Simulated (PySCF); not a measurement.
Intended: Cl6W, charge +1, doublet, geometry from GFN2-xTB (such geometries of metal compounds can be far from the true shape) (the multiplicity is a formal guess) (core potentials on W), DF-PBE/def2-SV(P) run with PySCF.

PySCF was given this input:
```python
from pyscf import gto, scf, dft

mol = gto.M(
    atom='''
W    -0.095870   -0.052543    0.201437
Cl    1.910165    0.840705   -1.067075
Cl    0.869052    0.198377    2.145533
Cl   -0.295857    0.044036   -2.324800
Cl   -2.104466   -0.875460    0.450235
Cl   -0.801419    2.056836    0.102828
Cl    0.839843   -2.035778   -0.183563
''',
    basis='def2-sv(p)',
    ecp={'W': 'def2-sv(p)'},
    charge=1,
    spin=1,
    verbose=4,
)

mf = dft.UKS(mol)
mf.xc_code = 'pbe'
mf = mf.density_fit(auxbasis='def2-universal-jkfit')
mf.kernel()
```

Output, abridged:

```
PySCF version 2.14.0

[INPUT] verbose = 4
[INPUT] num. atoms = 7
[INPUT] num. electrons = 115
[INPUT] charge = 1
[INPUT] spin (= nelec alpha-beta = 2S) = 1
[INPUT] symmetry False subgroup None
[INPUT] Mole.unit = angstrom
[INPUT] Symbol           X                Y                Z      unit          X                Y                Z       unit  Magmom
[INPUT]  1 W     -0.095870000000  -0.052543000000   0.201437000000 AA   -0.181168043562  -0.099291879763   0.380660761354 Bohr   0.0
[INPUT]  2 Cl     1.910165000000   0.840705000000  -1.067075000000 AA    3.609688702730   1.588702201552  -2.016479504370 Bohr   0.0
[INPUT]  3 Cl     0.869052000000   0.198377000000   2.145533000000 AA    1.642270268006   0.374878199413   4.054469761216 Bohr   0.0
[INPUT]  4 Cl    -0.295857000000   0.044036000000  -2.324800000000 AA   -0.559088702035   0.083215979621  -4.393235294389 Bohr   0.0
[INPUT]  5 Cl    -2.104466000000  -0.875460000000   0.450235000000 AA   -3.976864378459  -1.654379633012   0.850820841694 Bohr   0.0
[INPUT]  6 Cl    -0.801419000000   2.056836000000   0.102828000000 AA   -1.514462421023   3.886856723146   0.194316757937 Bohr   0.0
[INPUT]  7 Cl     0.839843000000  -2.035778000000  -0.183563000000 AA    1.587073257633  -3.847062870415  -0.346883796604 Bohr   0.0

nuclear repulsion = 998.673145775035
number of shells = 59
number of NR pGTOs = 266
number of NR cGTOs = 133
basis = def2-sv(p)
ecp = {'W': 'def2-sv(p)'}

******** <class 'pyscf.df.df_jk.DFUKS'> ********
method = DFUKS
initial guess = minao
damping factor = 0
level_shift factor = 0
DIIS = <class 'pyscf.scf.diis.CDIIS'>
diis_start_cycle = 1
diis_space = 8
diis_damp = 0
SCF conv_tol = 1e-09
SCF conv_tol_grad = None
SCF max_cycles = 50
direct_scf = False
number electrons alpha = 58  beta = 57
XC library pyscf.dft.libxc version 7.1.2
    S. Lehtola, C. Steigemann, M. J. T. Oliveira, and M. A. L. Marques,  SoftwareX 7, 1–5 (2018)
XC functionals = LDA,VWN
    P. A. M. Dirac,  Math. Proc. Cambridge Philos. Soc. 26, 376 (1930)
    F. Bloch,  Z. Phys. 57, 545 (1929)
    S. H. Vosko, L. Wilk, and M. Nusair,  Can. J. Phys. 58, 1200 (1980)
radial grids:
    Treutler-Ahlrichs [JCP 102, 346 (1995); DOI:10.1063/1.469408] (M4) radial grids

becke partition: Becke, JCP 88, 2547 (1988); DOI:10.1063/1.454033
pruning grids: <function nwchem_prune>
grids dens level: 3
symmetrized grids: False
atomic radii adjust function: <function treutler_atomic_radii_adjust>
small_rho_cutoff = 0
<class 'pyscf.df.df_jk.DFUKS'> does not have attributes  xc_code
Set gradient conv threshold to 3.16228e-05
tot grids = 137592
init E= -2806.6156163261

cycle= 1 E= -2818.12208097314  delta_E= -11.5  |g|= 0.554  |ddm|= 5.43
cycle= 2 E= -2812.24612946822  delta_E= 5.88  |g|= 2.98  |ddm|= 3.68

cycle= 3 E= -2817.58304351769  delta_E= -5.34  |g|= 0.996  |ddm|= 3.51
cycle= 4 E= -2818.22024394948  delta_E= -0.637  |g|= 0.342  |ddm|= 1.79
cycle= 5 E= -2818.30227308606  delta_E= -0.082  |g|= 0.0837  |ddm|= 0.505
cycle= 6 E= -2818.30558709642  delta_E= -0.00331  |g|= 0.0393  |ddm|= 0.12
cycle= 7 E= -2818.30600941419  delta_E= -0.000422  |g|= 0.03  |ddm|= 0.107
cycle= 8 E= -2818.30662187758  delta_E= -0.000612  |g|= 0.00922  |ddm|= 0.0503
cycle= 9 E= -2818.30666156559  delta_E= -3.97e-05  |g|= 0.00242  |ddm|= 0.00755
cycle= 10 E= -2818.30665894127  delta_E= 2.62e-06  |g|= 0.00289  |ddm|= 0.00608
cycle= 11 E= -2818.30666497407  delta_E= -6.03e-06  |g|= 0.00044  |ddm|= 0.00439
cycle= 12 E= -2818.3066650767  delta_E= -1.03e-07  |g|= 9.97e-05  |ddm|= 0.000526
cycle= 13 E= -2818.30666507116  delta_E= 5.54e-09  |g|= 0.000134  |ddm|= 0.000285
cycle= 14 E= -2818.30666508291  delta_E= -1.18e-08  |g|= 4.62e-05  |ddm|= 0.000225
cycle= 15 E= -2818.30666508454  delta_E= -1.63e-09  |g|= 5.9e-06  |ddm|= 7.28e-05
cycle= 16 E= -2818.30666508456  delta_E= -2.14e-11  |g|= 3.82e-06  |ddm|= 1.47e-05
Extra cycle  E= -2818.30666508445  delta_E= 1.08e-10  |g|= 1.21e-05  |ddm|= 2.47e-05
converged SCF energy = -2818.30666508445  <S^2> = 0.7528403  2S+1 = 2.0028383
```

### Question
What went wrong, and how is it mended?

### Answer
The functional was set on a name that is no attribute, so the default LDA ran. The run ends without an error, but with the wrong result: -2818.30667 Eh against -2826.19211 Eh for the correct input (7.89 Eh). Signs: functional in use LDA,VWN in place of pbe. Mend: mf.xc.
```diff
 mf = dft.UKS(mol)
-mf.xc_code = 'pbe'
+mf.xc = 'pbe'
 mf = mf.density_fit(auxbasis='def2-universal-jkfit')
```
